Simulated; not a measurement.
Minus the highest occupied eigenvalue as an estimate of the ionisation energy, Re60+ to Re74+. The LB94 potential has the -1/r tail that LDA and GGA lack but no energy functional. Method: Dirac Kohn-Sham, LB94 model potential, spin-unpolarised, spherical densities, finite nucleus; open shells fill j = l - 1/2 first; Fermi nuclear charge, rms radius 5.3698 fm; computed with a radial shooting solver on a logarithmic mesh with Libxc functionals.

[
 {"species": "Re60+", "configuration": "[Ne] 3s2 3p3", "HOMO": "3p3/2", "-e(HOMO) (eV)": "6300.1", "<r> (bohr)": "0.182", "IE, NIST (eV)": "6300", "kind": "theory"},
 {"species": "Re61+", "configuration": "[Ne] 3s2 3p2", "HOMO": "3p1/2", "-e(HOMO) (eV)": "6826.3", "<r> (bohr)": "0.170", "IE, NIST (eV)": "6810", "kind": "theory"},
 {"species": "Re62+", "configuration": "[Ne] 3s2 3p1", "HOMO": "3p1/2", "-e(HOMO) (eV)": "6965.4", "<r> (bohr)": "0.169", "IE, NIST (eV)": "6952", "kind": "theory"},
 {"species": "Re63+", "configuration": "[Ne] 3s2", "HOMO": "3s1/2", "-e(HOMO) (eV)": "7260.3", "<r> (bohr)": "0.179", "IE, NIST (eV)": "7230", "kind": "theory"},
 {"species": "Re64+", "configuration": "[Ne] 3s1", "HOMO": "3s1/2", "-e(HOMO) (eV)": "7391.9", "<r> (bohr)": "0.178", "IE, NIST (eV)": "7366", "kind": "theory"},
 {"species": "Re65+", "configuration": "[Ne]", "HOMO": "2p3/2", "-e(HOMO) (eV)": "16047.8", "<r> (bohr)": "0.0691", "IE, NIST (eV)": "16080", "kind": "theory"},
 {"species": "Re66+", "configuration": "[He] 2s2 2p5", "HOMO": "2p3/2", "-e(HOMO) (eV)": "16390.2", "<r> (bohr)": "0.0687", "IE, NIST (eV)": "16410", "kind": "theory"},
 {"species": "Re67+", "configuration": "[He] 2s2 2p4", "HOMO": "2p3/2", "-e(HOMO) (eV)": "16734.9", "<r> (bohr)": "0.0682", "IE, NIST (eV)": "16780", "kind": "theory"},
 {"species": "Re68+", "configuration": "[He] 2s2 2p3", "HOMO": "2p3/2", "-e(HOMO) (eV)": "17081.5", "<r> (bohr)": "0.0678", "IE, NIST (eV)": "17120", "kind": "theory"},
 {"species": "Re69+", "configuration": "[He] 2s2 2p2", "HOMO": "2p1/2", "-e(HOMO) (eV)": "19012.8", "<r> (bohr)": "0.0599", "IE, NIST (eV)": "19000", "kind": "theory"},
 {"species": "Re70+", "configuration": "[He] 2s2 2p1", "HOMO": "2p1/2", "-e(HOMO) (eV)": "19405.0", "<r> (bohr)": "0.0595", "IE, NIST (eV)": "19420", "kind": "theory"},
 {"species": "Re71+", "configuration": "[He] 2s2", "HOMO": "2s1/2", "-e(HOMO) (eV)": "19987.3", "<r> (bohr)": "0.0723", "IE, NIST (eV)": "19950", "kind": "theory"},
 {"species": "Re72+", "configuration": "[He] 2s1", "HOMO": "2s1/2", "-e(HOMO) (eV)": "20305", "<r> (bohr)": "0.0720", "IE, NIST (eV)": "20297.4", "kind": "theory"},
 {"species": "Re73+", "configuration": "[He]", "HOMO": "1s1/2", "-e(HOMO) (eV)": "81680", "<r> (bohr)": "0.0179", "IE, NIST (eV)": "81556.6", "kind": "theory"},
 {"species": "Re74+", "configuration": "1s1", "HOMO": "1s1/2", "-e(HOMO) (eV)": "82947", "<r> (bohr)": "0.0179", "IE, NIST (eV)": "83162.4", "kind": "theory"}
]

Reference values: NIST Atomic Spectra Database (exp. = measured, semi-emp. = semi-empirical, theory = theoretical value adopted there). Spin polarisation and multiplet splitting are left out.

Beside tabulated values, note that spin-unpolarised runs miss the spin-polarisation part of the exchange energy of open shells.

Timing: 15 timed runs behind this took 0.01 to 0.05 s of wall time each (median 0.03 s), on one thread (processor not recorded).
